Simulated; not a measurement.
Species: Fr XXXI. Configuration: [Kr] 4d10 4f11.

Calculated with a radial shooting solver on a logarithmic mesh with Libxc functionals: scalar-relativistic Kohn-Sham, r2SCAN, spin-polarised, spherical densities, finite nucleus; open shells are filled with parallel spins first (spin-orbit coupling, left out, can overturn this in heavy ions); meta-GGA in the generalised Kohn-Sham scheme; Fermi nuclear charge, rms radius 5.6951 fm.

Energy parts (Ry):
| part | energy |
|---|---|
| total | -47643.9011 |
| kinetic | 54918.6206 |
| electron-nucleus | -115697.2996 |
| Hartree | 13919.2204 |
| exchange-correlation | -784.4425 |

Orbitals (lengths in bohr, moments of r in powers of bohr):
orbital  occ.  eigenvalue (Ry)      <r>      <r^2>
1s down     1        -7524.496  0.01480  0.0003057
1s up       1        -7524.495  0.01480  0.0003057
2s up       1        -1435.151  0.06219   0.004597
2s down     1        -1435.146  0.06219   0.004596
2p up       3        -1224.086  0.05717   0.004003
2p down     3        -1224.080  0.05717   0.004003
3s up       1        -405.7037   0.1601    0.02934
3s down     1        -405.3493   0.1600    0.02931
3p up       3        -345.9168   0.1631    0.03085
3p down     3        -345.5496   0.1629    0.03081
3d up       5        -289.5104   0.1480    0.02560
3d down     5        -289.2316   0.1479    0.02556
4s up       1        -146.7729   0.3438     0.1331
4s down     1        -146.2736   0.3441     0.1333
4p up       3        -126.6240   0.3648     0.1507
4p down     3        -126.1579   0.3652     0.1510
4d up       5        -104.8791   0.3744     0.1606
4d down     5        -104.4091   0.3750     0.1611
4f up       7        -81.75985   0.3632     0.1521
4f down     4        -81.21962   0.3642     0.1530

The highest occupied level is 4f down at -1105.0 eV. Spin moment in Bohr magnetons: 3. For comparison, the ionisation energy in NIST's Atomic Spectra Database is 1110 eV (theoretical). In exact Kohn-Sham theory the highest level is minus the ionisation energy, but local and semilocal functionals leave it too shallow, through self-interaction and a potential that decays too fast; potentials with the right tail come closer. The electron density at the nucleus is 4.45e+06 e/bohr^3 (large components only). The density falls to 0.001 e/bohr^3 at r = 1.16 bohr. Summed over all electrons, <r^2> = 4.990 bohr^2, which gives a Langevin (diamagnetic) susceptibility term of -3.95 x 10^-6 cm^3/mol. The spin density at the nucleus is -30.64 e/bohr^3 (1s 0.09, 2s -5.56, 3s -94.32, 4s 69.15).

The calculation behind this needed 0.2 s of wall time on one thread (processor not recorded).
